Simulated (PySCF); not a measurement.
PySCF input for V(OH)2 (H2O2V), SMILES [OH][V][OH] (connectivity only; charge and spin as stated), neutral, multiplicity 4, r2SCAN/def2-TZVPD. Geometry optimised at PBE0-D3(BJ)/def2-TZVP. The spin state was assumed, not searched. The values are those of a single conformer.

```python
import numpy as np
from pyscf import gto, scf, dft, lo
from pyscf.data import radii
from pyscf.prop.polarizability import uks as pol

mol = gto.M(
    atom='''
    V     0.00000000    0.00000000    0.00000000
    O     0.00000000    0.00000000    1.77443746
    H     0.00000000    0.00000000    2.72604606
    O     0.00000000    0.00000000   -1.77443746
    H     0.00000000    0.00000000   -2.72604606
    ''',
    basis='def2-TZVPD',
    charge=0,
    spin=3,
    max_memory=1600,
    verbose=4,
)
mf = dft.UKS(mol, xc='r2scan').density_fit(auxbasis='def2-universal-jkfit')
mf.grids.level = 4
mf.conv_tol = 1e-10
mf.max_cycle = 100
mf.kernel()
fine, coarse = mf.grids, dft.Grids(mol).set(level=1).build(with_non0tab=True)
for _ in range(3):  # follow internal instabilities
    mf.grids = coarse
    mo, _, stable, _ = mf.stability(return_status=True, nroots=4)
    mf.grids = fine
    if stable:
        break
    mf.kernel(mf.make_rdm1(mo, mf.mo_occ))
mf.analyze()

# [left out here: the lines that compute and print the populations, bond orders and multipoles]
```

Log of the run:

```
PySCF version 2.14.0

[INPUT] verbose = 4
[INPUT] num. atoms = 5
[INPUT] num. electrons = 41
[INPUT] charge = 0
[INPUT] spin (= nelec alpha-beta = 2S) = 3
[INPUT] symmetry False subgroup None
[INPUT] Mole.unit = angstrom
[INPUT] Symbol           X                Y                Z      unit          X                Y                Z       unit  Magmom
[INPUT]  1 V      0.000000000000   0.000000000000   0.000000000000 AA    0.000000000000   0.000000000000   0.000000000000 Bohr   0.0
[INPUT]  2 O      0.000000000000   0.000000000000   1.774437460000 AA    0.000000000000   0.000000000000   3.353200824569 Bohr   0.0
[INPUT]  3 H      0.000000000000   0.000000000000   2.726046060000 AA    0.000000000000   0.000000000000   5.151480456350 Bohr   0.0
[INPUT]  4 O      0.000000000000   0.000000000000  -1.774437460000 AA    0.000000000000   0.000000000000  -3.353200824569 Bohr   0.0
[INPUT]  5 H      0.000000000000   0.000000000000  -2.726046060000 AA    0.000000000000   0.000000000000  -5.151480456350 Bohr   0.0

nuclear repulsion = 139.094248873855
number of shells = 54
number of NR pGTOs = 227
number of NR cGTOs = 146
basis = def2-TZVPD
ecp = {}


[settings echo left out]
init E= -1095.51550529729

WARN: alpha nocc = 22  HOMO -0.260472304865778 >= LUMO -0.260301672318787

  beta  nocc = 19  HOMO = -0.479532367821558  LUMO = -0.286182629981074

WARN: HOMO -0.260472304865778 >= LUMO -0.286182629981074

cycle= 1 E= -1095.4213784231  delta_E= 0.0941  |g|= 0.844  |ddm|= 6.25
  alpha nocc = 22  HOMO = -0.00400898489095458  LUMO = 0.053973015362797
  beta  nocc = 19  HOMO = -0.0787394274480935  LUMO = 0.00816673303320271
  HOMO = -0.00400898489095  LUMO = 0.0081667330332  gap/eV = 0.33132
cycle= 2 E= -1094.55620089409  delta_E= 0.865  |g|= 1.68  |ddm|= 1.84
  alpha nocc = 22  HOMO = -0.174241451675098  LUMO = -0.034880852023831
  beta  nocc = 19  HOMO = -0.310256976249491  LUMO = -0.0674997456275747
  HOMO = -0.174241451675  LUMO = -0.0674997456276  gap/eV = 2.90459
cycle= 3 E= -1095.68487568044  delta_E= -1.13  |g|= 0.112  |ddm|= 1.68
  alpha nocc = 22  HOMO = -0.192123796856383  LUMO = -0.0464843912078626
  beta  nocc = 19  HOMO = -0.28028739470939  LUMO = -0.0702496372733
  HOMO = -0.192123796856  LUMO = -0.0702496372733  gap/eV = 3.31636
cycle= 4 E= -1095.6704487438  delta_E= 0.0144  |g|= 0.231  |ddm|= 0.155
  alpha nocc = 22  HOMO = -0.162434428805297  LUMO = -0.0165876219137806
  beta  nocc = 19  HOMO = -0.282663405462245  LUMO = -0.0530888513990679
  HOMO = -0.162434428805  LUMO = -0.0530888513991  gap/eV = 2.97544
cycle= 5 E= -1095.69059887791  delta_E= -0.0202  |g|= 0.0224  |ddm|= 0.121
  alpha nocc = 22  HOMO = -0.163968098485558  LUMO = -0.0177360575695095
  beta  nocc = 19  HOMO = -0.284193093957747  LUMO = -0.0530237823922593
  HOMO = -0.163968098486  LUMO = -0.0530237823923  gap/eV = 3.01895
cycle= 6 E= -1095.69073834345  delta_E= -0.000139  |g|= 0.00682  |ddm|= 0.0137
  alpha nocc = 22  HOMO = -0.165882549455642  LUMO = -0.0193381081769799
  beta  nocc = 19  HOMO = -0.285785541190612  LUMO = -0.0540975492712828
  HOMO = -0.165882549456  LUMO = -0.0540975492713  gap/eV = 3.04182
cycle= 7 E= -1095.69076204391  delta_E= -2.37e-05  |g|= 0.00181  |ddm|= 0.00696
  alpha nocc = 22  HOMO = -0.165687066366906  LUMO = -0.0189960500529717
  beta  nocc = 19  HOMO = -0.28606510867678  LUMO = -0.0538046016685029
  HOMO = -0.165687066367  LUMO = -0.0538046016685  gap/eV = 3.04448
cycle= 8 E= -1095.69076428153  delta_E= -2.24e-06  |g|= 0.000409  |ddm|= 0.00183
  alpha nocc = 22  HOMO = -0.165707930513135  LUMO = -0.018976630735213
  beta  nocc = 19  HOMO = -0.286094282996852  LUMO = -0.0537745493316988
  HOMO = -0.165707930513  LUMO = -0.0537745493317  gap/eV = 3.04586
cycle= 9 E= -1095.69076444818  delta_E= -1.67e-07  |g|= 0.000127  |ddm|= 0.000677
  alpha nocc = 22  HOMO = -0.165689191946248  LUMO = -0.0189621875509872
  beta  nocc = 19  HOMO = -0.286101419314509  LUMO = -0.0537667015579626
  HOMO = -0.165689191946  LUMO = -0.053766701558  gap/eV = 3.04557
cycle= 10 E= -1095.69076445542  delta_E= -7.25e-09  |g|= 1.17e-05  |ddm|= 9.91e-05
  alpha nocc = 22  HOMO = -0.165692668095449  LUMO = -0.0189666744475264
  beta  nocc = 19  HOMO = -0.286103284017019  LUMO = -0.0537698249654639
  HOMO = -0.165692668095  LUMO = -0.0537698249655  gap/eV = 3.04558
cycle= 11 E= -1095.69076445551  delta_E= -8.71e-11  |g|= 1.87e-06  |ddm|= 1.73e-05
  alpha nocc = 22  HOMO = -0.165691458754042  LUMO = -0.0189654652202634
  beta  nocc = 19  HOMO = -0.286103110583575  LUMO = -0.0537691995030912
  HOMO = -0.165691458754  LUMO = -0.0537691995031  gap/eV = 3.04556
Extra cycle  E= -1095.6907644555  delta_E= 9.09e-12  |g|= 5.05e-06  |ddm|= 3.9e-06
converged SCF energy = -1095.6907644555  <S^2> = 3.7768189  2S+1 = 4.013387
tot grids = 22864
uhf_internal: lowest eigs of H = [0.02776118 0.02776489 0.09286859 0.09286907]
<class 'pyscf.df.df_jk.DFUKS'> wavefunction is stable in the internal stability analysis
**** SCF Summaries ****
[...]
spin_pop of  4 H 1s        0.00474
spin_pop of  4 H 2s       -0.00006
spin_pop of  4 H 3s       -0.00002
spin_pop of  4 H 2px       0.00005
spin_pop of  4 H 2py       0.00005
spin_pop of  4 H 2pz       0.00009
spin_pop of  4 H 3px       0.00011
spin_pop of  4 H 3py       0.00011
spin_pop of  4 H 3pz       0.00023
 ** Mulliken Spin Density (per atom)  **
spin density of  0 V =      3.15847
spin density of  1 O =     -0.08454
spin density of  2 H =      0.00531
spin density of  3 O =     -0.08454
spin density of  4 H =      0.00531
 ** Mulliken pop alpha/beta on meta-lowdin orthogonal AOs **
 ** Mulliken pop       alpha | beta **
pop of  0 V 1s        1.00000 | 1.00000
pop of  0 V 2s        0.99992 | 0.99993
pop of  0 V 3s        0.99992 | 0.99977
pop of  0 V 4s        0.48499 | 0.05774
pop of  0 V 5s        0.00789 | 0.00036
pop of  0 V 6s        0.00024 | 0.00014
pop of  0 V 2px       0.99998 | 0.99999
pop of  0 V 2py       0.99998 | 0.99999
pop of  0 V 2pz       0.99998 | 0.99999
pop of  0 V 3px       0.99996 | 0.99989
pop of  0 V 3py       0.99996 | 0.99989
pop of  0 V 3pz       0.99951 | 0.99960
pop of  0 V 4px       0.00645 | 0.00216
pop of  0 V 4py       0.00645 | 0.00216
pop of  0 V 4pz       0.00195 | 0.00155
pop of  0 V 5px       0.00036 | 0.00013
pop of  0 V 5py       0.00036 | 0.00013
pop of  0 V 5pz       0.00072 | 0.00048
pop of  0 V 6px       0.00017 | 0.00004
pop of  0 V 6py       0.00017 | 0.00004
pop of  0 V 6pz       0.00021 | 0.00022
pop of  0 V 3dxy      0.99962 | 0.00000
pop of  0 V 3dyz      0.21292 | 0.13797
pop of  0 V 3dz^2     0.70259 | 0.13940
pop of  0 V 3dxz      0.21292 | 0.13797
pop of  0 V 3dx2-y2    0.99962 | 0.00000
pop of  0 V 4dxy      0.00001 | 0.00000
pop of  0 V 4dyz      0.00018 | 0.00024
pop of  0 V 4dz^2     0.00021 | 0.00027
pop of  0 V 4dxz      0.00018 | 0.00024
pop of  0 V 4dx2-y2    0.00001 | 0.00000
pop of  0 V 5dxy      0.00020 | 0.00000
pop of  0 V 5dyz      0.00000 | 0.00000
pop of  0 V 5dz^2     0.00074 | 0.00053
pop of  0 V 5dxz      0.00000 | 0.00000
pop of  0 V 5dx2-y2    0.00020 | 0.00000
pop of  0 V 6dxy      0.00010 | 0.00000
pop of  0 V 6dyz      0.00001 | 0.00000
pop of  0 V 6dz^2     0.00098 | 0.00032
pop of  0 V 6dxz      0.00001 | 0.00000
pop of  0 V 6dx2-y2    0.00010 | 0.00000
pop of  0 V 4f-3      0.00000 | 0.00000
pop of  0 V 4f-2      0.00000 | 0.00000
pop of  0 V 4f-1      0.00025 | 0.00033
pop of  0 V 4f+0      0.00020 | 0.00020
pop of  0 V 4f+1      0.00025 | 0.00033
pop of  0 V 4f+2     -0.00000 | 0.00000
pop of  0 V 4f+3      0.00000 | 0.00000
pop of  1 O 1s        0.99998 | 0.99997
pop of  1 O 2s        0.83845 | 0.84372
pop of  1 O 3s        0.00249 | 0.00193
pop of  1 O 4s        0.00043 | 0.00028
pop of  1 O 5s        0.00051 | 0.00004
pop of  1 O 6s        0.00021 | 0.00001
pop of  1 O 2px       0.88305 | 0.92458
pop of  1 O 2py       0.88305 | 0.92458
pop of  1 O 2pz       0.73181 | 0.73420
pop of  1 O 3px       0.00415 | 0.00289
pop of  1 O 3py       0.00415 | 0.00289
pop of  1 O 3pz       0.00190 | 0.00109
pop of  1 O 4px       0.00008 | 0.00009
pop of  1 O 4py       0.00008 | 0.00009
pop of  1 O 4pz       0.00064 | 0.00059
pop of  1 O 5px       0.00009 | 0.00015
pop of  1 O 5py       0.00009 | 0.00015
pop of  1 O 5pz       0.00014 | 0.00008
pop of  1 O 3dxy      0.00003 | 0.00000
pop of  1 O 3dyz      0.00004 | 0.00002
pop of  1 O 3dz^2     0.00175 | 0.00176
pop of  1 O 3dxz      0.00004 | 0.00002
pop of  1 O 3dx2-y2    0.00003 | 0.00000
pop of  1 O 4dxy      0.00000 | 0.00000
pop of  1 O 4dyz      0.00025 | 0.00009
pop of  1 O 4dz^2     0.00038 | 0.00009
pop of  1 O 4dxz      0.00025 | 0.00009
pop of  1 O 4dx2-y2    0.00000 | 0.00000
pop of  1 O 5dxy      0.00000 | 0.00000
pop of  1 O 5dyz      0.00033 | 0.00009
pop of  1 O 5dz^2     0.00057 | 0.00025
pop of  1 O 5dxz      0.00033 | 0.00009
pop of  1 O 5dx2-y2    0.00000 | 0.00000
pop of  1 O 4f-3      0.00000 | 0.00000
pop of  1 O 4f-2      0.00000 | 0.00000
pop of  1 O 4f-1      0.00013 | 0.00012
pop of  1 O 4f+0      0.00044 | 0.00043
pop of  1 O 4f+1      0.00013 | 0.00012
pop of  1 O 4f+2      0.00000 | 0.00000
pop of  1 O 4f+3      0.00000 | 0.00000
pop of  2 H 1s        0.31185 | 0.30711
pop of  2 H 2s        0.00443 | 0.00449
pop of  2 H 3s        0.00321 | 0.00324
pop of  2 H 2px       0.00149 | 0.00143
pop of  2 H 2py       0.00149 | 0.00143
pop of  2 H 2pz       0.00043 | 0.00034
pop of  2 H 3px       0.00025 | 0.00014
pop of  2 H 3py       0.00025 | 0.00014
pop of  2 H 3pz       0.00035 | 0.00012
pop of  3 O 1s        0.99998 | 0.99997
pop of  3 O 2s        0.83845 | 0.84372
pop of  3 O 3s        0.00249 | 0.00193
pop of  3 O 4s        0.00043 | 0.00028
pop of  3 O 5s        0.00051 | 0.00004
pop of  3 O 6s        0.00021 | 0.00001
pop of  3 O 2px       0.88305 | 0.92458
pop of  3 O 2py       0.88305 | 0.92458
pop of  3 O 2pz       0.73181 | 0.73420
pop of  3 O 3px       0.00415 | 0.00289
pop of  3 O 3py       0.00415 | 0.00289
pop of  3 O 3pz       0.00190 | 0.00109
pop of  3 O 4px       0.00008 | 0.00009
pop of  3 O 4py       0.00008 | 0.00009
pop of  3 O 4pz       0.00064 | 0.00059
pop of  3 O 5px       0.00009 | 0.00015
pop of  3 O 5py       0.00009 | 0.00015
pop of  3 O 5pz       0.00014 | 0.00008
pop of  3 O 3dxy      0.00003 | 0.00000
pop of  3 O 3dyz      0.00004 | 0.00002
pop of  3 O 3dz^2     0.00175 | 0.00176
pop of  3 O 3dxz      0.00004 | 0.00002
pop of  3 O 3dx2-y2    0.00003 | 0.00000
pop of  3 O 4dxy      0.00000 | 0.00000
pop of  3 O 4dyz      0.00025 | 0.00009
pop of  3 O 4dz^2     0.00038 | 0.00009
pop of  3 O 4dxz      0.00025 | 0.00009
pop of  3 O 4dx2-y2    0.00000 | 0.00000
pop of  3 O 5dxy      0.00000 | 0.00000
pop of  3 O 5dyz      0.00033 | 0.00009
pop of  3 O 5dz^2     0.00057 | 0.00025
pop of  3 O 5dxz      0.00033 | 0.00009
pop of  3 O 5dx2-y2    0.00000 | 0.00000
pop of  3 O 4f-3      0.00000 | 0.00000
pop of  3 O 4f-2      0.00000 | 0.00000
pop of  3 O 4f-1      0.00013 | 0.00012
pop of  3 O 4f+0      0.00044 | 0.00043
pop of  3 O 4f+1      0.00013 | 0.00012
pop of  3 O 4f+2      0.00000 | 0.00000
pop of  3 O 4f+3      0.00000 | 0.00000
pop of  4 H 1s        0.31185 | 0.30711
pop of  4 H 2s        0.00443 | 0.00449
pop of  4 H 3s        0.00321 | 0.00324
pop of  4 H 2px       0.00149 | 0.00143
pop of  4 H 2py       0.00149 | 0.00143
pop of  4 H 2pz       0.00043 | 0.00034
pop of  4 H 3px       0.00025 | 0.00014
pop of  4 H 3py       0.00025 | 0.00014
pop of  4 H 3pz       0.00035 | 0.00012
In total            22.00000 | 19.00000
 [note: PySCF takes these on meta-Lowdin orbitals]
 ** Mulliken atomic charges   ( Nelec_alpha | Nelec_beta ) **
charge of  0V =      0.87753  (    12.64047      9.48200 )
charge of  1O =     -0.79655  (     4.35600      4.44054 )
charge of  2H =      0.35778  (     0.32376      0.31846 )
charge of  3O =     -0.79655  (     4.35600      4.44054 )
charge of  4H =      0.35778  (     0.32376      0.31846 )
Dipole moment(X, Y, Z, Debye): -0.00000, -0.00000, -0.00000
Mulliken charges [ 1.2472 -0.8864  0.2628 -0.8864  0.2628] spin [ 3.0408e+00 -2.2000e-02  1.7000e-03 -2.2000e-02  1.7000e-03]
lowdin charges [ 0.8736 -0.4381  0.0012 -0.4381  0.0012] spin [2.9285 0.0244 0.0113 0.0244 0.0113]
meta_lowdin charges [ 0.8775 -0.7965  0.3578 -0.7965  0.3578] spin [ 3.1585 -0.0845  0.0053 -0.0845  0.0053]
bond order V1-O2: Mayer 0.858, Wiberg (Lowdin) 1.718
bond order V1-H3: Mayer 0.029, Wiberg (Lowdin) 0.122
bond order O2-H3: Mayer 0.928, Wiberg (Lowdin) 1.363
bond order V1-O4: Mayer 0.858, Wiberg (Lowdin) 1.718
bond order O2-O4: Mayer 0.054, Wiberg (Lowdin) 0.153
bond order V1-H5: Mayer 0.029, Wiberg (Lowdin) 0.122
bond order O4-H5: Mayer 0.928, Wiberg (Lowdin) 1.363
dipole / D [-0. -0. -0.] traceless quadrupole (Buckingham) / D A [[-4.3375  0.     -0.    ]
 [ 0.     -4.3375 -0.    ]
 [-0.     -0.      8.6749]]
ESP charges [ 0.7444 -0.8564  0.4842 -0.8564  0.4842]
Isotropic polarizability 49.9693093426
Polarizability anisotropy 13.9791953405
```

The run converged.

Cost: roughly 6 core-minutes.
